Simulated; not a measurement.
Reactions of CH8GeSSi (`[CH3][GeH]([SiH3])[SH]`).

Calculated with an electronic-structure code (gas phase, PBE0-D4/def2-TZVP geometries, no zero-point term in ΔE). CCSD(T)/CBS is the MP2 limit (def2-TZVPP, def2-QZVPP) plus CCSD(T) − MP2 in def2-TZVPP, frozen cores. This one scheme is used for every species. For As, Ge, Se outer-core shells are correlated without core-valence functions, which leaves a few kJ/mol of doubt a bond. Scalar relativity is left out up to krypton. Each species was taken in one conformer, which may not be the lowest.

```
                                                                             reaction  CCSD/CBS(def2) (eV)
            `[CH3][GeH]([SiH3])[SH]` + `N[AsH2]` → `N[AsH][SiH3]` + `[CH3][GeH2][SH]`                -0.07
           `[CH3][GeH]([SiH3])[SH]` + `FC1NCO1` → `FC1OCN1[SiH3]` + `[CH3][GeH2][SH]`                -0.32
               `[CH3][GeH]([SiH3])[SH]` + `NC[SeH]` → `CNC[SeH]` + `[SiH3][GeH2][SH]`                 0.64
                        `[CH3][GeH]([SiH3])[SH]` + H–F → `[CH3][GeH]([F])[SH]` + SiH₄                -0.56
           `[CH3][GeH]([SiH3])[SH]` + `N=C(F)F` → `FC(F)=N[SiH3]` + `[CH3][GeH2][SH]`                -0.33
                 `[CH3][GeH]([SiH3])[SH]` + `CSBO` → `CSBO[SiH3]` + `[CH3][GeH2][SH]`                -0.75
`[CH3][GeH]([SiH3])[SH]` + `C[S][AlH][F]` → `C[S][Al]([F])[SiH3]` + `[CH3][GeH2][SH]`                 0.10
         `[CH3][GeH]([SiH3])[SH]` + `CC(C)B(O)O` → `COB(O)C(C)C` + `[SiH3][GeH2][SH]`                 0.98
```

Task: Give the CCSD(T)/CBS values in the same order. (Best estimate.)

Result: the program gave: -0.07, -0.31, 0.66, -0.53, -0.31, -0.72, 0.10, 0.99 eV.

Largest T1 diagnostic: 0.013, for `FC(F)=N[SiH3]`.

Wall times of runs on species here (2 to 18 atoms): PBE0-D4/def2-TZVPP single point (20 runs), 0.15 to 4.4 s each on 2 to 4 threads, plus one NVIDIA H100 GPU for 2 of the runs; PBE0-D4/def2-TZVP vibrational analysis (14 runs), 1.2 s to 2.8 min each on 2 to 4 threads. They ran on various AMD EPYC, Arm Neoverse and Intel Xeon processors (where recorded). Some hosts and some GPUs were shared, and the program was a development build.
